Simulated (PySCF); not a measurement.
Bond length, frequency and bond energy of SnAt by level of theory

State: ²Π (doublet), unpaired electrons π ↑. Set-up: basis Sn def2-SVPD with ECP28, At def2-SVPD with ECP60; scalar-relativistic core potentials; PySCF 2.14. De refers to Sn + At in their high-spin ground configurations, without counterpoise correction. The functionals are run spin-unrestricted. A positive dipole means Sn(−)At(+).

```tsv
Level	Re (Å)	ωe (cm⁻¹)	De (eV)	μ (D)	CPU s a point (SCF and correlation, without the integrals)
UHF	2.867	161	1.59	-2.89	0.52
UHF-MP2	2.846	167	2.54	n/a	1.1
UHF-SCS-MP2	2.858	164	2.43	n/a	n/a
UHF-CCSD	2.859	164	2.37	n/a	n/a
UHF-CCSD(T)	2.861	163	2.47	n/a	74
PBE	2.847	163	3.00	-1.82	2.4
revPBE	2.863	159	2.79	-1.92	1.1
r²SCAN	2.829	168	2.86	-1.85	2.3
PBE0	2.824	169	2.82	-2.03	2.6
B97-3	2.847	164	2.75	-2.22	1.4
M06-2X	2.836	167	2.35	-2.81	3
```

**Question.** Which functional lies closest to UHF-CCSD(T) in De, which farthest, and by how much do they differ from it?

**Answer.** Closest is M06-2X (-2.5 pm in Re, +2.5 % in ωe, -0.12 eV in De against UHF-CCSD(T) in the same basis), farthest PBE (-1.4 pm in Re, +0.0 % in ωe, +0.53 eV in De). CCSD(T) converges more slowly with the basis than the functionals do and binds too weakly in this one, so the order can change at the basis-set limit.

**Question.** What does the step from GGA to meta-GGA do here, going from PBE to r²SCAN?

**Answer.** r²SCAN less PBE: -1.8 pm in Re, +3.1 % in ωe, -0.14 eV in De. 

**Question.** What does the triples do here, going from UHF-CCSD to UHF-CCSD(T)?

**Answer.** UHF-CCSD(T) less UHF-CCSD: +0.2 pm in Re, -0.6 % in ωe, +0.10 eV in De. Correlation nearly always deepens the well. The bond lengthens, as in strong covalent bonds, where excitations into antibonding orbitals dominate.

Correlated steps freeze 8 core orbitals. Correlated levels converge slowly with the basis: in double zeta they bind strong bonds too weakly, by up to about 1 eV, and carry superposition errors of some tenths. These are scalar-relativistic numbers at best; spin–orbit coupling would shift them, the dissociation energy most. The state was picked by a PBE0 search and need not be the measured ground state.

The whole job (state search and all levels along the bond) took about 13 min on 1 thread of Arm Neoverse N1 (shared host), peak memory 0.96 GiB.
